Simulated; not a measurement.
A set of 12 reactions (ligand exchange), with CCSD(T)/CBS values in kJ/mol:

```csv
reaction,ΔE
`CC#[C][GeH3]` + `BN` → `B[NH][GeH3]` + `C#CC`,19.7
`O[SiH2]S[SiH2][SiH3]` + `B[SeH]` → `B[Se][SiH2][SiH3]` + `O[SiH2]S`,1.2
`O=CB(F)[SiH3]` + `OB(S)Cl` → `[SiH3]OB(S)Cl` + `O=CBF`,-105.7
`OC[S][GeH3]` + CH₃SH → `C[S][GeH3]` + `OCS`,6.3
`O[SiH2][SnH2][Cl]` + `OC(O)F` → `O[SiH2]OC(O)F` + `[Cl][SnH3]`,-84.5
`O[SiH2]S[SiH2][SiH3]` + `O=C(O)O` → `O=C(O)O[SiH2][SiH3]` + `O[SiH2]S`,-17.9
`[BH2][GaH][GeH2][CH3]` + `C=N` → `C=[N][GeH2][CH3]` + `[BH2][GaH2]`,37.9
`CO[Si](C)(F)[GeH3]` + `CN[SiH2]F` → `C[N]([GeH3])[SiH2]F` + `CO[SiH](C)F`,-1.5
`N/C(Cl)=[CH]/[GeH3]` + H₂S → `[SH][GeH3]` + `C=C(N)Cl`,-45.0
`B[SiH2][SiH2][SiH3]` + `[OH][GeH3]` → `[SiH3][O][GeH3]` + `B[SiH2][SiH3]`,-92.7
`C[Si](C)(S)Cl` + NH₃ → `C[Si](N)(S)Cl` + CH₄,-62.8
`C[BH][AlH2]` + H₂S → `[AlH2][SH]` + `BC`,-156.3
```

Isolated molecules relaxed with PBE0-D4/def2-TZVP; ΔE leaves out vibrations. CCSD(T)/CBS is the MP2 limit (def2-TZVPP, def2-QZVPP) plus CCSD(T) − MP2 in def2-TZVPP, frozen cores. This one scheme is used for every species. Functionals use def2-TZVPP. B3LYP here is the variant with VWN-RPA as its local correlation; programs differ in this. def2 core potentials past Kr. For Ga, Ge, Se, Sn outer-core shells are correlated without core-valence functions, which leaves a few kJ/mol of doubt a bond. Scalar relativity is left out up to krypton. Each species was taken in one conformer, which may not be the lowest.

(1) Give the mean, mean absolute and largest difference (level minus CCSD(T)/CBS, kJ/mol) for: PBE-D4, PBE0-D4, ωB97X-V, ωB97M-V, PBE, r2SCAN, PBE0, B3LYP, MP2/def2-TZVPP, CCSD(T)/def2-TZVPP, MP2/def2-QZVPP, SCS-MP2/def2-QZVPP, MP2/CBS(def2), CCSD/CBS(def2). (An estimate is asked.)

The largest T1 diagnostic in the set is 0.015, for `O=CB(F)[SiH3]` (customary mark 0.02).

CCSD(T)/CBS is a level of theory with its own doubt, and the functionals carry their triple-zeta basis error, so these figures describe this set and don't rank the functionals.

Results:

(1) Computed: 
```json
{"level": "PBE-D4", "mean": "10.9", "mean absolute": "11.7", "largest": "26.5"}
{"level": "PBE0-D4", "mean": "7.3", "mean absolute": "8.3", "largest": "18.4"}
{"level": "ωB97X-V", "mean": "-0.6", "mean absolute": "3.0", "largest": "-7.7"}
{"level": "ωB97M-V", "mean": "-1.1", "mean absolute": "2.5", "largest": "-6.5"}
{"level": "PBE", "mean": "10.0", "mean absolute": "11.4", "largest": "26.9"}
{"level": "r2SCAN", "mean": "2.0", "mean absolute": "3.9", "largest": "9.4"}
{"level": "PBE0", "mean": "6.4", "mean absolute": "7.9", "largest": "17.8"}
{"level": "B3LYP", "mean": "-1.3", "mean absolute": "3.9", "largest": "-11.5"}
{"level": "MP2/def2-TZVPP", "mean": "-3.4", "mean absolute": "4.8", "largest": "-10.1"}
{"level": "CCSD(T)/def2-TZVPP", "mean": "-0.9", "mean absolute": "2.2", "largest": "-7.6"}
{"level": "MP2/def2-QZVPP", "mean": "-3.2", "mean absolute": "4.4", "largest": "-10.1"}
{"level": "SCS-MP2/def2-QZVPP", "mean": "-5.7", "mean absolute": "5.8", "largest": "-13.1"}
{"level": "MP2/CBS(def2)", "mean": "-2.5", "mean absolute": "3.9", "largest": "-11.2"}
{"level": "CCSD/CBS(def2)", "mean": "-1.5", "mean absolute": "1.6", "largest": "-4.3"}
```

Wall-clock times of runs on species here (3 to 15 atoms): PBE-D4/def2-TZVPP single point (45 runs), 0.2 to 14 s each on 2 to 4 threads, plus one NVIDIA H100 GPU for 3 of the runs; B97M-V/def2-TZVPP single point (36 runs), 0.55 to 25 s each on 2 to 4 threads, plus one NVIDIA H100 GPU for 2 of the runs; wB97M-V/def2-TZVPP single point (45 runs), 0.7 to 25 s each on 2 to 4 threads, plus one NVIDIA H100 GPU for 3 of the runs; PBE0-D4/def2-TZVP relaxation (45 runs), 0.6 s to 7.2 min each on 2 to 4 threads, plus one NVIDIA H100 GPU for 4 of the runs; MP2/def2-QZVPP single point (34 runs), 3.3 to 46 s each on 2 to 4 threads, plus one NVIDIA H100 GPU for 4 of the runs; PBE0-D4/def2-TZVP vibrational analysis (36 runs), 1.7 s to 4.8 min each on 2 to 4 threads, plus one NVIDIA H100 GPU for 3 of the runs. They ran on various AMD EPYC, Arm Neoverse and Intel Xeon processors (where recorded). Some hosts and some GPUs were shared, so the times are rough. The program was a development build.
